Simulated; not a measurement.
Th44+, configuration [Kr] 4d10.

Method: scalar-relativistic Kohn-Sham, PBE, spin-polarised, spherical densities, finite nucleus; Fermi nuclear charge, rms radius 5.7848 fm; computed with a radial shooting solver on a logarithmic mesh with Libxc functionals.

Energy parts (hartree):
total: -25211.0506
kinetic: 29549.4471
electron-nucleus: -60143.2865
Hartree: 5755.2719
exchange-correlation: -372.4831

Orbitals (lengths in bohr, moments of r in powers of bohr; r(90%) holds 90 % of the orbital's charge):
orbital	occ.	eigenvalue (hartree)	r(90%)	<r>
1s	2	-4111.137	0.0261	0.01410
2s	2	-821.2324	0.0925	0.05924
2p	6	-699.4612	0.0897	0.05487
3s	2	-259.1434	0.223	0.1519
3p	6	-224.9828	0.232	0.1552
3d	10	-194.6615	0.217	0.1408
4s	2	-111.5031	0.443	0.3123
4p	6	-99.34591	0.469	0.3284
4d	10	-87.43739	0.480	0.3291

The highest occupied level is 4d at -2379.3 eV. For comparison, the ionisation energy in NIST's Atomic Spectra Database is 2390 eV (theoretical). In exact Kohn-Sham theory the highest level is minus the ionisation energy, but local and semilocal functionals leave it too shallow, through self-interaction and a potential that decays too fast; potentials with the right tail come closer.

Beside tabulated values, note that scalar-relativistic runs lack spin-orbit coupling.

Run time: the calculation behind this took 0.2 s of wall time on one thread (processor not recorded).
